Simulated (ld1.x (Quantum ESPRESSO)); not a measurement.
**S: PAW pseudisation with PBE, scalar-relativistic reference atom.**

S, PAW, made with ld1.x (Quantum ESPRESSO) 7.5 (PBE, scalar-relativistic). Core [He], reference 2s2 2p6 3s2 3p2 (charge +2). Waves: 2s (bound): rcut 0.90, rcutus 1.05 bohr; 3s (bound): rcut 0.90, rcutus 1.05 bohr; 2p (bound): rcut 0.65, rcutus 0.70 bohr; 3p (bound): rcut 0.65, rcutus 0.70 bohr; 3d channel at 0.05 Ry: rcut 0.80, rcutus 0.95 bohr. Local part: all-electron potential smoothed inside 0.55 bohr (lloc = -1). Core correction: Bessel-smoothed model core inside 0.35 bohr. Augmentation charge: PSQ, inside the norm-conserving radii.

All-electron outer shells of the reference configuration (PBE, scalar-relativistic, ld1.x):

| shell | level (eV) | outermost node (bohr) | outermost maximum (bohr) |
| --- | --- | --- | --- |
| 2s | -237.44 | 0.13 | 0.39 |
| 2p | -182.31 | – | 0.33 |
| 3s | -39.40 | 0.60 | 1.37 |
| 3p | -27.98 | 0.57 | 1.50 |

Results:

```json
{"Largest excitation error": "+68 meV (all-electron minus pseudo) for 2s1 2p6 3s2 3p4, out of 7 test configurations", "Lowest eigenvalue of the overlap operator": "-0.22 (s channel); it is negative, so in a basis up to 400 Ry S is not positive definite and the file is unfit for use", "Density cutoff estimated by the generator": "933 Ry"}
```

The ghost test of this file was not conclusive. Its overlap operator is not positive definite in a basis up to 400 Ry (lowest eigenvalue s -0.22), so the file is unfit for use: the generalised eigenproblem breaks down once the basis is large enough, and its test numbers describe a broken file.

Generation and tests took about 4.5 s on one core of a shared server CPU.
